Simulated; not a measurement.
All-electron atom: Lv I in [Rn] 5f14 6d10 7s2 7p4 (a chosen configuration; the ground configuration is not known).

Calculated with a radial shooting solver on a logarithmic mesh with Libxc functionals: scalar-relativistic Kohn-Sham, HCTH/407, spin-polarised, spherical densities, finite nucleus; open shells are filled with parallel spins first (spin-orbit coupling, left out, can overturn this in heavy ions); Fermi nuclear charge, rms radius 6.12 fm (estimated from 0.836 A^(1/3) + 0.57 fm).

Energy parts (eV):
total: -1405918.59
kinetic: 1924256.18
electron-nucleus: -3803076.56
Hartree: 493398.02
exchange-correlation: -20496.22

Orbitals (lengths in bohr, moments of r in powers of bohr; <r^-3> diverges for s and p1/2; r(max) is where P^2 peaks):
orbital  occ.  eigenvalue (eV)    r(max)  <r^-3>
1s up       1        -211926.8  0.004750       -
1s down     1        -211926.7  0.004750       -
2s up       1        -43972.68   0.03188       -
2s down     1        -43972.67   0.03188       -
2p up       3        -32139.65   0.03033  138300
2p down     3        -32139.64   0.03033  138300
3s up       1        -11903.99   0.09305       -
3s down     1        -11903.98   0.09305       -
3p up       3        -8763.109    0.1030   36990
3p down     3        -8763.097    0.1030   36990
3d up       5        -6999.645   0.08568    3067
3d down     5        -6999.635   0.08568    3067
4s up       1        -3473.029    0.2066       -
4s down     1        -3473.015    0.2066       -
4p up       3        -2457.864    0.2347   10920
4p down     3        -2457.849    0.2347   10920
4d up       5        -1788.051    0.2377   858.2
4d down     5        -1788.035    0.2377   858.2
4f up       7        -1185.017    0.1995   201.6
4f down     7        -1185.002    0.1995   201.6
5s up       1        -941.8783    0.4096       -
5s down     1        -941.8511    0.4096       -
5p up       3        -600.1494    0.4746    3217
5p down     3        -600.1234    0.4746    3217
5d up       5        -352.3093    0.5206   226.4
5d down     5        -352.2746    0.5206   226.4
6s up       1        -192.4150    0.7985       -
6s down     1        -192.3405    0.7985       -
5f up       7        -127.8529    0.5647   40.91
5f down     7        -127.8060    0.5647   40.92
6p up       3         -95.3450    0.9717   714.5
6p down     3         -95.3105    0.9720   714.2
6d up       5         -27.0684     1.211   33.76
6d down     5         -26.8561     1.209   34.25
7s up       1         -22.1462     1.738       -
7s down     1         -21.2426     1.721       -
7p up       3          -5.8658     2.489   67.01
7p down     1          -4.4484     2.465   63.29

The highest occupied level is 7p down at -4.448 eV. Summed over all electrons, <r^2> = 96.44 bohr^2, which gives a Langevin (diamagnetic) susceptibility term of -76.4 x 10^-6 cm^3/mol.

The calculation behind this took 0.4 s on one thread (processor not recorded).
